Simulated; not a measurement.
Results of a calculation; reference values are marked as such.
Species: Lv. Configuration: [Rn] 5f14 6d10 7s2 7p4 (a chosen configuration; the ground configuration is not known). Level of theory: scalar-relativistic Kohn-Sham, BLYP, spin-polarised, spherical densities, finite nucleus; open shells are filled with parallel spins first (spin-orbit coupling, left out, can overturn this in heavy ions); Fermi nuclear charge, rms radius 6.12 fm (estimated from 0.836 A^(1/3) + 0.57 fm) (a radial shooting solver on a logarithmic mesh with Libxc functionals).

Local quantities along the radius. ELF = 1/(1 + alpha^2) is the electron localisation function; alpha = (tau - tau_W)/tau_unif compares the Pauli kinetic energy density with that of the uniform gas (summed over spins). tau is taken from the large components.

```
   r/bohr * ELF (the largest magnitude, 1, reaches the edge; | marks zero)
0.0007001 |                                                      *
0.0009642 |                                                      *
 0.001328 |                                                      *
 0.001829 |                                                      *
 0.002518 |                                                      *
 0.003468 |                                                     *
 0.004776 |                                                    *
 0.006577 |                                             *
 0.009057 |                            *
  0.01247 |                 *
  0.01718 |                         *
  0.02365 |                                       *
  0.03257 |                                       *
  0.04486 |                      *
  0.06178 |                      *
  0.08508 |                                     *
   0.1172 |                          *
   0.1613 |                      *
   0.2222 |                                     *
    0.306 |                    *
   0.4214 |                           *
   0.5803 |                                *
   0.7991 |                       *
    1.101 |                              *
    1.516 |                           *
    2.087 |                        *
    2.874 |                            *
    3.958 |                          *
    5.451 |           *
    7.507 |*
    10.34 *
```

On this mesh the ELF has minima near r = 0.012, 0.053, 0.14, 0.36, 0.80, 2.1 bohr, which separate the shells, and maxima near 0.028 (0.76), 0.085 (0.69), 0.22 (0.70), 0.49 (0.65), 1.3 (0.56), 3.4 (0.54).

Timing: the calculation behind this took 0.37 s on one thread (processor not recorded).
